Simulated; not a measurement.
All-electron atom: Pb+ in [Hg] 6p1.

All-electron calculation, scalar-relativistic Kohn-Sham, LDA (Slater exchange, Perdew-Wang correlation), spin-polarised, spherical densities, finite nucleus; open shells are filled with parallel spins first (spin-orbit coupling, left out, can overturn this in heavy ions); Fermi nuclear charge, rms radius 5.5012 fm. Program: a radial shooting solver on a logarithmic mesh with Libxc functionals.

Energy parts (eV):
| part | energy |
|---|---|
| total | -567755.32 |
| kinetic | 641066.74 |
| electron-nucleus | -1416734.06 |
| Hartree | 218115.25 |
| exchange-correlation | -10203.25 |

Orbitals (lengths in bohr, moments of r in powers of bohr; r(max) is where P^2 peaks; r(90%) holds 90 % of the orbital's charge):
orbital  occ.  eigenvalue (eV)    r(max)      <r>       <r^4>  r(90%)
1s up       1        -88012.79  0.009856  0.01607   3.545e-07  0.0294
1s down     1        -88012.77  0.009856  0.01607   3.545e-07  0.0294
2s up       1        -15751.38   0.05721  0.06766  0.00005115   0.105
2s down     1        -15751.38   0.05721  0.06766  0.00005115   0.105
2p up       3        -13524.01   0.04762  0.06145  0.00004238   0.100
2p down     3        -13524.00   0.04762  0.06145  0.00004238   0.100
3s up       1        -3786.791    0.1613   0.1747    0.001836   0.256
3s down     1        -3786.784    0.1613   0.1747    0.001836   0.256
3p up       3        -3147.777    0.1614   0.1765    0.002046   0.264
3p down     3        -3147.769    0.1614   0.1765    0.002046   0.264
3d up       5        -2493.101    0.1314   0.1600    0.001570   0.248
3d down     5        -2493.094    0.1314   0.1600    0.001570   0.248
4s up       1        -862.5087    0.3625   0.3846     0.04013   0.551
4s down     1        -862.4974    0.3625   0.3846     0.04013   0.551
4p up       3        -652.9147    0.3825   0.4103     0.05391   0.594
4p down     3        -652.9023    0.3825   0.4103     0.05391   0.594
4d up       5        -409.7296    0.3884   0.4312     0.07247   0.642
4d down     5        -409.7158    0.3884   0.4312     0.07247   0.642
4f up       7        -141.0344    0.3493   0.4539      0.1191   0.721
4f down     7        -141.0189    0.3493   0.4539      0.1191   0.721
5s up       1        -152.0714    0.7881   0.8528      0.9566    1.21
5s down     1        -152.0410    0.7881   0.8527      0.9560    1.21
5p up       3         -93.7413    0.8808   0.9764       1.728    1.41
5p down     3         -93.7046    0.8808   0.9761       1.723    1.41
5d up       5         -29.0759     1.073    1.304       6.817    1.98
5d down     5         -28.9499     1.072    1.299       6.653    1.97
5f up       0          -0.9684     11.68    13.74       81130    21.2
5f down     0          -0.9433     12.53    14.55       96810    22.1
6s up       1         -19.8048     1.948    2.246       49.33    3.27
6s down     1         -19.2798     1.937    2.234       48.51    3.26
6p up       1         -10.4224     2.516    2.977       159.8    4.40
6p down     0          -9.7894     2.503    2.990       166.8    4.45
7s up       0          -4.5012     5.141    5.693        1943    8.19
7s down     0          -4.2537     5.269    5.874        2205    8.46

The highest occupied level is 6p up at -10.422 eV. Spin moment in Bohr magnetons: 1. The electron density at the nucleus is 2.943e+06 e/bohr^3 (large components only). The spin density at the nucleus is -6.025 e/bohr^3 (1s -0.222, 2s 0.071, 3s 0.047, 4s -0.023, 5s 0.023, 6s -5.920). For comparison, the ionisation energy in NIST's Atomic Spectra Database is 15.032 eV (measured). In exact Kohn-Sham theory the highest level is minus the ionisation energy, but local and semilocal functionals leave it too shallow, through self-interaction and a potential that decays too fast; potentials with the right tail come closer. The density falls to 0.001 e/bohr^3 at r = 4.21 bohr.

The calculation behind this needed 0.29 s of wall time on one thread (processor not recorded).
